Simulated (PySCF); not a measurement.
# Computed structure and properties of ThH4

System: ThH4 (singlet); start: template (Td). Method: PySCF 2.14.0, RKS PBE0, Th Stuttgart RSC 1997 with ECP60, H def2-SVP; non-relativistic Hamiltonian with scalar-relativistic core potentials where named; density fitting; no spin-orbit coupling.

Input of the relaxation:

```python
mol = gto.M(atom='''
Th     0.00000     0.00000     0.00000
H      1.27360     1.27360     1.27360
H     -1.27360    -1.27360     1.27360
H      1.27360    -1.27360    -1.27360
H     -1.27360     1.27360    -1.27360''',
    basis={'Th': 'Stuttgart RSC 1997', 'H': 'def2-SVP'},
    ecp={'Th': 'Stuttgart RSC 1997'},
    charge=0, spin=0)
mf = dft.RKS(mol, xc='PBE0')
mf.grids.atom_grid = (50, 194)  # f atoms: unpruned, at least (60, 302)
mf = mf.density_fit()  # fitting sets: Th AutoAux, H def2-universal-JKFIT
mf.conv_tol = 1e-08; mf.max_cycle = 55
mf.kernel(dm0)  # dm0: converged density of the start geometry
# quasi-Newton relaxation in Cartesian coordinates to a largest gradient under 0.00045 Eh/bohr, steps kept in the point group
```

Run from Python with OMP_NUM_THREADS=2; the lines above give its settings. Where DIIS fails, smearing, a level shift and second-order steps follow.
It took 11 s on 2 threads of Intel(R) Xeon(R) 6975P-C (Granite Rapids), with other jobs on the host, from the converged density of the start.

Course of the relaxation:

```json
{"step": "0", "energy above end (eV)": "0.3333", "largest force component within the symmetry (eV/Å)": "0.621"}
{"step": "1", "energy above end (eV)": "0.1378", "largest force component within the symmetry (eV/Å)": "0.420"}
{"step": "2", "energy above end (eV)": "0.0009", "largest force component within the symmetry (eV/Å)": "0.037"}
{"step": "3", "energy above end (eV)": "0.0000", "largest force component within the symmetry (eV/Å)": "0.005"}
```

Relaxed geometry (Td):

```xyz
5

Th    0.0000    0.0000    0.0000
H     1.1907    1.1907    1.1907
H    -1.1907   -1.1907    1.1907
H     1.1907   -1.1907   -1.1907
H    -1.1907    1.1907   -1.1907
```

| contact | Å |
| --- | --- |
| Th1–H2 (H) | 2.062 |
| Th1–H3 (H) | 2.062 |
| Th1–H4 (H) | 2.062 |
| Th1–H5 (H) | 2.062 |

On the finer grid (75, 302):

```yaml
HOMO: -7.67 eV
LUMO: -1.70 eV
Dipole_about_the_centre_of_mass: 0.00 D
Set_of_Mulliken_populations_of_Th1_outside_the_core_potential: s 4.69, p 12.33, d 12.02, f 0.33
D3_BJ_dispersion_energy_not_in_the_energies: -0.051 eV
```

```json
{"atom": "Th1", "Mulliken (e)": "0.63", "Löwdin (e)": "0.28", "spin (e)": "0.00"}
{"atom": "H2", "Mulliken (e)": "-0.16", "Löwdin (e)": "-0.07", "spin (e)": "0.00"}
{"atom": "H3", "Mulliken (e)": "-0.16", "Löwdin (e)": "-0.07", "spin (e)": "0.00"}
{"atom": "H4", "Mulliken (e)": "-0.16", "Löwdin (e)": "-0.07", "spin (e)": "0.00"}
{"atom": "H5", "Mulliken (e)": "-0.16", "Löwdin (e)": "-0.07", "spin (e)": "0.00"}
```

On the grid (50, 194), as all that follows. Harmonic modes: a minimum; lowest 483 cm⁻¹ (negative: unstable), highest 1569 cm⁻¹, zero-point energy 0.539 eV.

Taking off one H (charge -1, singlet; the rest: singlet) in vacuum, both parts rigid, costs 10.22 eV; the small basis without counterpoise inflates it. Most of it is the attraction of opposite charges; other ways to part are cheaper, and one spin state was tried for the rest.

Rigid scan of H along the line from its metal:

distance to H2 (Å), energy (eV) and a bar:
```
     1.76      0.522 ######
     1.86      0.206 ##
     1.96      0.046 
     2.06      0.000 
     2.16      0.039 
     2.26      0.138 #
     2.46      0.455 #####
     2.76      1.065 ###########
     3.16      1.904 ####################
     3.66      2.812 ##############################
```

One start shape was tried, so this needn't be the lowest isomer.

No other spin state of this charge was computed.
